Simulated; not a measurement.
Question: These are the eigenvalues of the occupied orbitals of an atom or ion with whole-number occupations (Ry). All-electron calculation, Dirac Kohn-Sham, exchange-only PBE, spin-unpolarised, spherical densities, finite nucleus; Fermi nuclear charge, rms radius of each element as measured or else 0.836 A^(1/3) + 0.57 fm. Program: a radial shooting solver on a logarithmic mesh with Libxc functionals.

| orbital | eigenvalue |
|---|---|
| 1s1/2 | -9680.713 |
| 2s1/2 | -1846.054 |
| 2p1/2 | -1785.829 |
| 2p3/2 | -1418.610 |
| 3s1/2 | -474.4257 |
| 3p1/2 | -446.3974 |
| 3p3/2 | -360.6165 |
| 3d3/2 | -316.1428 |
| 3d5/2 | -299.2840 |
| 4s1/2 | -125.1235 |
| 4p1/2 | -112.1738 |
| 4p3/2 | -89.21645 |
| 4d3/2 | -68.62279 |
| 4d5/2 | -64.48159 |
| 4f5/2 | -37.35374 |
| 4f7/2 | -36.22710 |
| 5s1/2 | -29.03276 |
| 5p1/2 | -23.78384 |
| 5p3/2 | -18.01058 |
| 5d3/2 | -10.30192 |
| 5d5/2 | -9.44343 |
| 6s1/2 | -4.90181 |
| 6p1/2 | -3.36843 |
| 6p3/2 | -2.47956 |
| 5f5/2 | -1.23835 |
| 5f7/2 | -1.13171 |

Which element is it, and in what charge state? The configuration may be excited. Open shells, if any, fill j = l - 1/2 first.

Answer: Z = 97, berkelium, charge +2: Bk2+ in [Rn] 5f9. The list shows which subshells hold electrons but not how many an open one holds; the 1s level, -4840.4 hartree, gives Z - s = 98.4 by -(Z - s)^2/2, which with screening and relativity narrows Z to a few neighbours, and the depths of the outer levels then fix element, charge and occupations together.

Cost: the calculation behind this took 0.23 s on one thread (processor not recorded).
